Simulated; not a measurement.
Start from `N/C(Cl)=N/[SiH3]` and change one atom or group to get `C=C/C(Cl)=N/[SiH3]`.

PBE0-D4/def2-TZVP geometries, multiplicity 1. Each molecule was computed in one conformer, which needn't be the lowest.

| property | `N/C(Cl)=N/[SiH3]` |
| --- | --- |
| HOMO–LUMO gap (ωB97M-V/def2-TZVPP) / eV | 11.91 |
| zero-point energy (PBE0-D4/def2-TZVP) / kJ/mol | 167.1 |
| HOMO energy (PBE0/def2-TZVPP) / eV | -7.63 |
| LUMO energy (B3LYP/def2-TZVPP) / eV | -0.28 |
| HOMO energy (PBE/def2-TZVPP) / eV | -6.28 |
| size of the dipole moment (PBE/def2-TZVPP) / D | 2.91 |

Give the same properties after the change, and the shifts. (Best estimate.)

The calculation gave: 
| property | `C=C/C(Cl)=N/[SiH3]` | shift |
| --- | --- | --- |
| HOMO–LUMO gap (ωB97M-V/def2-TZVPP) / eV | 10.09 | -1.82 |
| zero-point energy (PBE0-D4/def2-TZVP) / kJ/mol | 210.3 | 43.2 |
| HOMO energy (PBE0/def2-TZVPP) / eV | -7.75 | -0.12 |
| LUMO energy (B3LYP/def2-TZVPP) / eV | -2.20 | -1.92 |
| HOMO energy (PBE/def2-TZVPP) / eV | -6.39 | -0.11 |
| size of the dipole moment (PBE/def2-TZVPP) / D | 1.46 | -1.45 |

With PBE0 the HOMO falls by 0.12 eV and the LUMO falls by 1.95 eV, so the gap narrows by about 1.83 eV. PBE moves the HOMO by -0.11 eV and ωB97M-V by -0.13 eV. The zero-point energy changes by 43.2 kJ/mol with +6 modes. Dipoles are sizes alone; their direction can turn.

Positive LUMOs are unbound, so they and the gaps depend on the basis.

B3LYP here is the variant with VWN-RPA as its local correlation; programs differ in this.

Wall times of runs on species here (10 to 12 atoms): PBE0-D4/def2-TZVPP single point (2 runs), 2.6 to 4.7 s each; B97M-V/def2-TZVPP single point (2 runs), 6 to 14 s each; wB97M-V/def2-TZVPP single point (2 runs), 8 to 17 s each; PBE0-D4/def2-TZVP relaxation (2 runs), 25 to 69 s each; PBE0-D4/def2-TZVP vibrational analysis (2 runs), 1.7 to 4.5 min each. They ran on 4 threads of AMD EPYC 7B13 or Arm Neoverse V1. The hosts were shared, so the times are rough. The program was a development build.
